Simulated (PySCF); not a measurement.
HN2 (SMILES N#[NH+]), charge +1, singlet, geometry from GFN2-xTB.

Here is a job for PySCF.
```python
from pyscf import gto, scf, dft

mol = gto.M(
    atom='''
N    -0.00000000   -0.00000000   -0.64481385
N     0.00000000    0.00000000    0.43538188
H     0.00000000    0.00000000    1.46602381
''',
    basis='def2-svpd',
    charge=1,
    verbose=3,
)

mf = dft.RKS(mol)
mf.xc = 'r2scan'
mf = mf.density_fit(auxbasis='def2-universal-jkfit')
mf.kernel()
```

Q: What does this run give for the Mulliken (on the basis functions themselves) charges in atom order, HOMO energy, total energy, number of basis functions, HOMO-LUMO gap, nuclear repulsion energy?

A: 
```yaml
Mulliken (on the basis functions themselves) charges in atom order: N1 0.15, N2 0.74, H3 0.11
HOMO energy: -20.79 eV
total_energy: -109.5759 Eh
number_of_basis_functions: 48
HOMO-LUMO gap: 9.45 eV
nuclear_repulsion_energy: 29.3536 Eh
```
